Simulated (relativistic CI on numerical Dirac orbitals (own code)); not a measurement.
# Inner-shell lines of Mo18+

Calculated at this level of theory: Dirac-Coulomb-Breit CI, separate exchange-only KLI orbitals for each configuration, QED by a radiative potential, unscaled Slater integrals (own radial code, finite nucleus).

Configuration list (outside the closed core 2s2 2p6 3s2 3p6): 1s2.3d6, 1s.3d6.4p. Levels of other configurations are missing.

The table holds the strongest lines. The upper levels have an inner-shell vacancy. Auger decay, open to those above the ionisation limit, is not computed, and radiative decays to configurations outside the model are missing too. Absolute energies can be off by a few tenths of a per cent, so close lines can change order. LS names give the leading component, which can be well under half, for lower levels too. Brackets number the levels in order of energy.

| λ (Å) | Upper | Lower | A (s⁻¹) | gA (s⁻¹) |
| --- | --- | --- | --- | --- |
| 0.614724 | 1s.3d6.4p 3I°_7 [73] | 1s2.3d6 3H_6 [7] | 3.44e+13 | 5.15e+14 |
| 0.614721 | 1s.3d6.4p 5D°_4 [38] | 1s2.3d6 5D_4 [1] | 4.97e+13 | 4.48e+14 |
| 0.614712 | 1s.3d6.4p 5G°_6 [113] | 1s2.3d6 3G_5 [13] | 2.91e+13 | 3.79e+14 |
| 0.614697 | 1s.3d6.4p 3I°_7 [151] | 1s2.3d6 1I_6 [19] | 2.81e+13 | 4.21e+14 |
| 0.614525 | 1s.3d6.4p 5F°_5 [56] | 1s2.3d6 5D_4 [1] | 9.55e+13 | 1.05e+15 |
| 0.614517 | 1s.3d6.4p 3I°_7 [147] | 1s2.3d6 3H_6 [7] | 7.31e+13 | 1.10e+15 |
| 0.614514 | 1s.3d6.4p 3H°_5 [153] | 1s2.3d6 3H_5 [8] | 4.45e+13 | 4.89e+14 |
| 0.614508 | 1s.3d6.4p 3K°_7 [243] | 1s2.3d6 1I_6 [19] | 2.76e+13 | 4.14e+14 |
| 0.614508 | 1s.3d6.4p 3I°_7 [151] | 1s2.3d6 3H_6 [7] | 3.39e+13 | 5.08e+14 |
| 0.614507 | 1s.3d6.4p 3G°_5 [140] | 1s2.3d6 3H_4 [6] | 4.17e+13 | 4.59e+14 |
| 0.614502 | 1s.3d6.4p 3G°_5 [336] | 1s2.3d6 3F_4 [28] | 6.71e+13 | 7.38e+14 |
| 0.6145 | 1s.3d6.4p 3H°_6 [215] | 1s2.3d6 3G_5 [13] | 4.43e+13 | 5.76e+14 |
| 0.614496 | 1s.3d6.4p 3F°_4 [353] | 1s2.3d6 3F_3 [30] | 4.29e+13 | 3.86e+14 |
| 0.614494 | 1s.3d6.4p 3G°_5 [145] | 1s2.3d6 3H_4 [6] | 5.47e+13 | 6.01e+14 |
| 0.614493 | 1s.3d6.4p 3H°_6 [161] | 1s2.3d6 3H_5 [8] | 7.83e+13 | 1.02e+15 |
| 0.614489 | 1s.3d6.4p 5F°_4 [75] | 1s2.3d6 5D_3 [2] | 5.22e+13 | 4.70e+14 |
| 0.614489 | 1s.3d6.4p 3I°_7 [255] | 1s2.3d6 1I_6 [19] | 7.48e+13 | 1.12e+15 |
| 0.614485 | 1s.3d6.4p 3H°_4 [246] | 1s2.3d6 3G_3 [17] | 4.22e+13 | 3.80e+14 |
| 0.614484 | 1s.3d6.4p 3H°_6 [223] | 1s2.3d6 3G_5 [13] | 5.56e+13 | 7.22e+14 |
| 0.614483 | 1s.3d6.4p 3I°_5 [202] | 1s2.3d6 3H_4 [12] | 6.70e+13 | 7.37e+14 |
| 0.614476 | 1s.3d6.4p 1G°_4 [314] | 1s2.3d6 1F_3 [25] | 7.25e+13 | 6.52e+14 |
| 0.614472 | 1s.3d6.4p 3H°_5 [240] | 1s2.3d6 3G_4 [15] | 4.73e+13 | 5.21e+14 |
| 0.614471 | 1s.3d6.4p 1G°_4 [288] | 1s2.3d6 1G_4 [22] | 7.74e+13 | 6.97e+14 |
| 0.614466 | 1s.3d6.4p 3G°_3 [208] | 1s2.3d6 3F_2 [11] | 5.18e+13 | 3.62e+14 |
| 0.614465 | 1s.3d6.4p 1H°_5 [291] | 1s2.3d6 1G_4 [22] | 1.02e+14 | 1.12e+15 |
| 0.614461 | 1s.3d6.4p 1H°_5 [265] | 1s2.3d6 1I_6 [19] | 5.96e+13 | 6.56e+14 |
| 0.614458 | 1s.3d6.4p 1H°_5 [373] | 1s2.3d6 1G_4 [32] | 9.52e+13 | 1.05e+15 |
| 0.614457 | 1s.3d6.4p 1F°_3 [316] | 1s2.3d6 1D_2 [24] | 5.28e+13 | 3.69e+14 |
| 0.614449 | 1s.3d6.4p 1I°_6 [273] | 1s2.3d6 1I_6 [19] | 1.07e+14 | 1.39e+15 |
| 0.614445 | 1s.3d6.4p 3D°_3 [283] | 1s2.3d6 3D_3 [20] | 6.16e+13 | 4.31e+14 |
| 0.614445 | 1s.3d6.4p 3G°_3 [354] | 1s2.3d6 3F_2 [29] | 6.50e+13 | 4.55e+14 |
| 0.614425 | 1s.3d6.4p 1G°_4 [377] | 1s2.3d6 1G_4 [32] | 9.39e+13 | 8.45e+14 |
| 0.614418 | 1s.3d6.4p 1F°_3 [390] | 1s2.3d6 1D_2 [33] | 1.00e+14 | 7.00e+14 |
| 0.61441 | 1s.3d6.4p 3F°_4 [359] | 1s2.3d6 3F_4 [28] | 7.46e+13 | 6.72e+14 |
| 0.614404 | 1s.3d6.4p 3P°_2 [376] | 1s2.3d6 3P_2 [31] | 9.33e+13 | 4.67e+14 |

Time and hardware: the calculation behind this took 0.97 s of wall time on one thread (processor not recorded).
